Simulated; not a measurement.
Species: Th88+. Configuration: [He]. Method: non-relativistic Kohn-Sham, PBE, spin-polarised, spherical densities, point nucleus; relativity is left out, which matters for an element this heavy; computed with a radial shooting solver on a logarithmic mesh with Libxc functionals.

Radial electron density D(r) = 4 pi r^2 rho(r):

```
   r/bohr * D(r) (the largest magnitude, 96.9, reaches the edge; | marks zero)
0.0008769 | *
 0.001021 |  *
 0.001188 |   *
 0.001384 |    *
 0.001598 |     *
  0.00186 |       *
 0.002165 |         *
 0.002521 |            *
 0.002935 |                *
 0.003417 |                    *
 0.003977 |                        *
  0.00463 |                              *
  0.00539 |                                   *
 0.006275 |                                         *
 0.007306 |                                              *
 0.008505 |                                                  *
 0.009822 |                                                     *
  0.01143 |                                                      *
  0.01331 |                                                    *
   0.0155 |                                                *
  0.01804 |                                         *
    0.021 |                                *
  0.02445 |                       *
  0.02846 |               *
  0.03314 |        *
  0.03858 |    *
  0.04491 | *
  0.05228 |*
  0.06086 *
```

D(r) has 1 maximum, at r = 0.0112 bohr.

Timing: the run behind this needed 0.03 s of wall time on one thread (processor not recorded).
